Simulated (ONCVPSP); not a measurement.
## Building the ONCV potential for vanadium (V) (PBE, scalar-relativistic).

ONCVPSP 4.0.1 input, shortened (lines: element, Z, core and valence counts, functional; n l f; lmax; l rc ep ncon nbas qcut; lloc lpopt rc5 dvloc0; l nproj debl; icmod fcfact rcfact), PBE, scalar-relativistic:

```
  V 23.00    3    5        4      upf
    1    0    2.00
    2    0    2.00
    2    1    6.00
    3    0    2.00
    3    1    6.00
    3    2    3.00
    4    0    1.75
    4    1    0.25
    2
    0    1.25    0.00    4    7   12.40
    1    0.40    0.00    4    8   42.00
    2    1.15    0.00    3    8    7.70
    4    5    0.30    0.00
    0    2    3.90
    1    2    1.40
    2    1    1.60
    3    1.75    1.80
```

All-electron outer shells of the reference configuration (PBE, scalar-relativistic, ld1.x):

```csv
shell,level (eV),outermost node (bohr),outermost maximum (bohr)
2s,-603.00,0.09,0.26
2p,-503.52,–,0.21
3s,-70.61,0.38,0.82
3p,-44.41,0.35,0.84
3d,-5.52,–,0.90
4s,-4.93,1.17,2.76
4p,-1.63,1.30,3.63
```

Q: Does this generation succeed?

A: No. ONCVPSP 4.0.1 stopped with "ERROR pspot: first pseudo wave function has node, program will stop": the optimised pseudo-wave of the first projector has a node, so the radial equation cannot be inverted for a potential. It happened in the p channel.

The ONCVPSP run behind this lasted 0.58 s of wall time on one thread (processor not recorded).
